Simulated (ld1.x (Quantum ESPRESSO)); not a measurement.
Debugging a pseudopotential input (bismuth, ld1.x (Quantum ESPRESSO) 7.5)

Command:

```bash
ld1.x < Bi.in > Bi.out
```

Input:

```
&input
   title='Bi', zed=83., rel=2, dft='PZ', iswitch=3,
   config='[Xe] 4f14 5d10 6s2 6p1 6d-2', rel_dist='average',
   nld=5, rlderiv=2.05, eminld=-4.0, emaxld=5.0, deld=0.02
 /
 &inputp
   pseudotype=2, tm=.false., lloc=1,
   nlcc=.false.,
   file_pseudopw='Bi.UPF', file_wfcaegen='ae.wfc', file_wfcncgen='nc.wfc', file_beta='beta', file_chi='chi'
 /
3
6S  1  0   2.00   0.00  1.90  1.90  0.0
6D  3  2  -2.00   0.50  1.70  1.70  0.0
6P  2  1   1.00   0.00  1.90  1.90  0.0
 &test
   configts(1)='6s2 6p1'
 /
```

Output (end):

```
     s(2P/2P) =  1.000000  <r> =   0.0629  <r2> =    0.0048  r(max) =   0.0489
     s(3S/3S) =  1.000000  <r> =   0.1711  <r2> =    0.0336  r(max) =   0.1582
     s(3P/3P) =  1.000000  <r> =   0.1616  <r2> =    0.0305  r(max) =   0.1486
     s(3P/3P) =  1.000000  <r> =   0.1781  <r2> =    0.0368  r(max) =   0.1643
     s(4S/4S) =  1.000000  <r> =   0.3771  <r2> =    0.1607  r(max) =   0.3565
     s(4P/4P) =  1.000000  <r> =   0.3779  <r2> =    0.1627  r(max) =   0.3521
     s(4P/4P) =  1.000000  <r> =   0.4128  <r2> =    0.1937  r(max) =   0.3843
     s(3D/3D) =  1.000000  <r> =   0.1545  <r2> =    0.0280  r(max) =   0.1279
     s(3D/3D) =  1.000000  <r> =   0.1595  <r2> =    0.0297  r(max) =   0.1312
     s(5S/5S) =  1.000000  <r> =   0.8307  <r2> =    0.7734  r(max) =   0.7739
     s(5P/5P) =  1.000000  <r> =   0.8841  <r2> =    0.8811  r(max) =   0.8034
     s(5P/5P) =  1.000000  <r> =   0.9744  <r2> =    1.0707  r(max) =   0.8879
     s(4D/4D) =  1.000000  <r> =   0.4163  <r2> =    0.2002  r(max) =   0.3748
     s(4D/4D) =  1.000000  <r> =   0.4274  <r2> =    0.2108  r(max) =   0.3843
     s(4F/4F) =  1.000000  <r> =   0.4381  <r2> =    0.2292  r(max) =   0.3391
     s(4F/4F) =  1.000000  <r> =   0.4442  <r2> =    0.2356  r(max) =   0.3434
     s(5D/5D) =  1.000000  <r> =   1.2039  <r2> =    1.6726  r(max) =   1.0188
     s(5D/5D) =  1.000000  <r> =   1.2460  <r2> =    1.7934  r(max) =   1.0446
     s(6S/6S) =  1.000000  <r> =   2.0664  <r2> =    4.7854  r(max) =   1.8334
     s(6P/6P) =  1.000000  <r> =   2.4211  <r2> =    6.6003  r(max) =   2.1036
     s(6P/6P) =  1.000000  <r> =   2.6781  <r2> =    8.0591  r(max) =   2.3541

     ------------------------ End of All-electron run ------------------------

     --------------------- Generating NC pseudopotential ---------------------

      Generating local pot.: lloc=1, j= 0.50, matching radius rcloc =   1.9000

      Generating local pot.: lloc=1, j= 1.50, matching radius rcloc =   1.9000

     Fully relativistic calculation: |psi|^2

     Wfc 6S LC norm =  0.99986938 SC norm =  0.00012525 missing  0.00000537
     Message from routine compute phi:
     negative determinant

      ld=  -0.073248 f2ae  1.288835 faenor  0.415229
           0        1284        1283   100.09896956411470

 %%%%%%%%%%%%%%%%%%%%%%%%%%%%%%%%%%%%%%%%%%%%%%%%%%%%%%%%%%%%%%%%%%%%%%%%%%%%%%
     Error in routine compute_chi (1):
     n is too large
 %%%%%%%%%%%%%%%%%%%%%%%%%%%%%%%%%%%%%%%%%%%%%%%%%%%%%%%%%%%%%%%%%%%%%%%%%%%%%%

     stopping ...
```

Question: This input was made by a single change from one that runs to its end. What was changed?

Answer: The change: tm switched. The program stops during the generation: "compute_chi: n is too large".

Time and hardware: of two timed runs behind this (1 unconverged or failed), the shorter lasted 0.19 s of wall time and the longer 2.4 s, on one thread (processor not recorded).
